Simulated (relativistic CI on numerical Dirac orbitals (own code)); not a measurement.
# Level scheme of Pa22+

These numbers are calculated, not measured: Dirac-Coulomb-Breit CI, separate exchange-only KLI orbitals for each configuration, model QED, unscaled Slater integrals (own radial code, finite nucleus).

CI space (outside the closed core [Kr] 4d10 4f14): 5s2 5p6 5d, 5s2 5p6 5f, 5s2 5p5 5d2, 5s2 5p6 6s, 5s 5p6 5d2, 5s2 5p6 5g, 5s2 5p5 5d 5f, 5s2 5p6 6p, 5s 5p6 5d 5f, 5s2 5p5 5d 5g, 5s2 5p6 6d, 5s2 5p5 5d 6s, 5p6 5d3, 5p5 5d4, 5p5 5d3 5f. Double excitations out of closed p, d and f shells are left out; levels of such configurations are missing from the list, as are those of other unlisted configurations, and high levels can miss mixing partners. These lack a partner that the ground configuration has and come out too high: 5s2 5p5 5d 5g, 5s2 5p5 5d 6s.

The lowest level is 5s2 5p6 5d 2D_3/2, with 100 % of that term; Hund's rules for 5s2 5p6 5d give 2D with J = 3/2, in agreement.

```csv
No.,Configuration,Term,J,E (cm⁻¹),%,Landé g,jj configuration (%)
1,5s2 5p6 5d,2D,3/2,0,100,0.798,5d3/2 (100)
2,5s2 5p6 5d,2D,5/2,81204,100,1.199,5d5/2 (100)
3,5s2 5p5 5d2,4D°,3/2,758815,47,1.003,5p3/2^3 5d3/2^2 (96)
4,5s2 5p5 5d2,4D°,1/2,759222,87,0.105,5p3/2^3 5d3/2^2 (87)
5,5s2 5p5 5d2,4F°,5/2,774891,37,1.030,5p3/2^3 5d3/2^2 (93)
6,5s2 5p5 5d2,4G°,7/2,784358,34,1.027,5p3/2^3 5d3/2^2 (97)
7,5s2 5p5 5d2,4P°,3/2,816671,30,1.369,5p3/2^3 5d3/2^2 (91)
8,5s2 5p5 5d2,4D°,5/2,827991,46,1.309,5p3/2^3 5d3/2 5d5/2 (97)
9,5s2 5p5 5d2,4G°,9/2,842841,71,1.181,5p3/2^3 5d3/2 5d5/2 (99)
10,5s2 5p5 5d2,4D°,7/2,843803,45,1.288,5p3/2^3 5d3/2 5d5/2 (92)
11,5s2 5p5 5d2,4D°,3/2,854514,39,1.078,5p3/2^3 5d3/2 5d5/2 (91)
12,5s2 5p5 5d2,4P°,5/2,856153,39,1.210,5p3/2^3 5d3/2 5d5/2 (96)
13,5s2 5p5 5d2,2H°,11/2,861145,54,1.172,5p3/2^3 5d3/2 5d5/2 (92)
14,5s2 5p5 5d2,2G°,7/2,867881,45,1.063,5p3/2^3 5d3/2 5d5/2 (99)
15,5s2 5p5 5d2,4P°,1/2,876765,34,1.642,5p3/2^3 5d3/2 5d5/2 (98)
16,5s2 5p5 5d2,2F°,7/2,887342,37,1.170,5p3/2^3 5d3/2 5d5/2 (95)
17,5s2 5p5 5d2,2D°,5/2,890741,41,1.217,5p3/2^3 5d3/2 5d5/2 (96)
18,5s2 5p5 5d2,2D°,3/2,896504,32,1.377,5p3/2^3 5d3/2 5d5/2 (95)
19,5s2 5p5 5d2,2G°,9/2,900006,56,1.137,5p3/2^3 5d3/2 5d5/2 (92)
20,5s2 5p5 5d2,4G°,11/2,926751,54,1.189,5p3/2^3 5d5/2^2 (92)
21,5s2 5p5 5d2,2F°,5/2,929357,59,0.873,5p3/2^3 5d3/2 5d5/2 (63)
22,5s2 5p5 5d2,2D°,5/2,937427,53,1.212,5p3/2^3 5d5/2^2 (97)
23,5s2 5p5 5d2,2F°,7/2,942062,46,1.223,5p3/2^3 5d5/2^2 (87)
24,5s2 5p5 5d2,2G°,9/2,950486,50,1.161,5p3/2^3 5d5/2^2 (91)
25,5s2 5p5 5d2,2D°,3/2,956358,37,0.855,5p3/2^3 5d3/2 5d5/2 (87)
26,5s2 5p5 5d2,2P°,1/2,962444,63,1.154,5p3/2^3 5d5/2^2 (92)
27,5s2 5p5 5d2,2F°,7/2,997343,39,1.163,5p3/2^3 5d5/2^2 (81)
28,5s2 5p5 5d2,2P°,1/2,999575,61,0.695,5p3/2^3 5d3/2 5d5/2 (78)
29,5s2 5p5 5d2,2P°,3/2,1013032,62,1.268,5p3/2^3 5d5/2^2 (98)
30,5s2 5p6 6s,2S,1/2,1028932,100,2.001,6s (100)
31,5s2 5p5 5d2,2P°,3/2,1060441,44,1.355,5p3/2^3 5d5/2^2 (86)
32,5s2 5p5 5d2,2D°,5/2,1067098,45,1.164,5p3/2^3 5d5/2^2 (76)
33,5s2 5p6 5f,2F°,7/2,1104202,71,1.116,5f7/2 (71)
34,5s2 5p6 5f,2F°,5/2,1104680,67,0.845,5f5/2 (67)
35,5s2 5p6 6p,2P°,1/2,1254141,98,0.664,6p1/2 (98)
36,5s2 5p5 5d2,2F°,5/2,1275195,44,0.759,5p1/2 5p3/2^4 5d3/2^2 (87)
37,5s2 5p5 5d2,4G°,7/2,1324604,47,1.020,5p1/2 5p3/2^4 5d3/2 5d5/2 (99)
38,5s2 5p5 5d2,2D°,5/2,1331081,30,1.069,5p1/2 5p3/2^4 5d3/2 5d5/2 (97)
39,5s2 5p5 5d2,4D°,3/2,1337236,39,1.083,5p1/2 5p3/2^4 5d3/2 5d5/2 (98)
40,5s2 5p5 5d2,4P°,1/2,1341638,40,1.590,5p1/2 5p3/2^4 5d3/2 5d5/2 (98)
41,5s2 5p5 5d2,2H°,9/2,1349710,45,1.043,5p1/2 5p3/2^4 5d3/2 5d5/2 (96)
42,5s2 5p5 5d2,2P°,1/2,1351725,55,0.797,5p1/2 5p3/2^4 5d3/2^2 (89)
43,5s2 5p5 5d2,2D°,3/2,1383904,65,0.858,5p1/2 5p3/2^4 5d3/2^2 (90)
44,5s2 5p5 5d2,4D°,7/2,1408479,46,1.279,5p1/2 5p3/2^4 5d5/2^2 (92)
45,5s2 5p5 5d2,2P°,3/2,1428790,32,1.242,5p1/2 5p3/2^4 5d5/2^2 (94)
```

Energies count from the lowest computed level; ° marks odd parity. Filled j subshells are mostly left out of the jj labels.

The mean weight of the leading LS term, summed over parents, in these 45 levels is 53 %, and that of the leading jj configuration (from the same eigenvectors) 91 %, so jj coupling describes them better and the LS labels are nominal.

At this charge energies of transitions that change n are usually good to better than 1 %, and those within a shell (Δn = 0) to a few per cent.

LS names give the leading component of a level, which can be under half, so a name can repeat, a term be missing and a line seem to break the LS rules.

The calculation behind this took 1.7 s (wall time) on one thread of Arm Neoverse V2. The host was shared, so the time is rough.
